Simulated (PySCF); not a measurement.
CH₈FNSi₂. Atoms are numbered in the order given.

```xyz
13

C      1.9943     0.6382    -1.5571
Si     0.6817    -0.6326    -1.0625
Si    -0.3915     0.0492     0.9042
N     -1.1986     1.5326     0.5615
F     -1.3946    -1.1614     1.3913
H      2.4591     0.3778    -2.5214
H      1.5393     1.6375    -1.6476
H      2.7900     0.6957    -0.7970
H      1.2923    -1.9829    -0.8946
H     -0.3525    -0.7363    -2.1369
H      0.5050     0.3136     2.0598
H     -1.5371     2.1329     1.3106
H     -1.7842     1.6244    -0.2655
```
Charge 0, spin multiplicity 1.

The structure is a stationary point at TPSSh-D3(BJ)/def2-SVP. The structure was generated by enumeration; whether it is a known compound was not checked. One conformer was computed; it need not be the lowest.

Calculation: CAM-B3LYP/def2-TZVP (PySCF).

Atomic charges (e):

| atom | IAO | Mulliken | meta-Löwdin |
|---|---|---|---|
| C1 | -0.70 | -0.49 | -0.57 |
| Si2 | 0.48 | 0.14 | 0.38 |
| Si3 | 1.05 | 0.58 | 0.92 |
| N4 | -0.85 | -0.62 | -0.73 |
| F5 | -0.56 | -0.34 | -0.53 |
| H6 | 0.15 | 0.14 | 0.13 |
| H7 | 0.15 | 0.14 | 0.13 |
| H8 | 0.15 | 0.13 | 0.12 |
| H9 | -0.12 | -0.04 | -0.09 |
| H10 | -0.13 | -0.05 | -0.10 |
| H11 | -0.16 | -0.07 | -0.13 |
| H12 | 0.27 | 0.24 | 0.24 |
| H13 | 0.27 | 0.24 | 0.24 |

Computed Mayer and Wiberg (Löwdin basis) orders of the bonds:
| bond | Mayer | Wiberg |
|---|---|---|
| C1–Si2 | 0.96 | 1.24 |
| Si2–Si3 | 0.95 | 1.04 |
| Si3–N4 | 1.15 | 1.57 |
| Si3–F5 | 1.04 | 1.65 |
| C1–H6 | 0.95 | 0.91 |
| C1–H7 | 0.95 | 0.91 |
| C1–H8 | 0.95 | 0.91 |
| Si2–H9 | 0.96 | 0.93 |
| Si2–H10 | 0.95 | 0.92 |
| Si3–H11 | 0.94 | 0.92 |
| N4–H12 | 0.92 | 0.95 |
| N4–H13 | 0.92 | 0.95 |
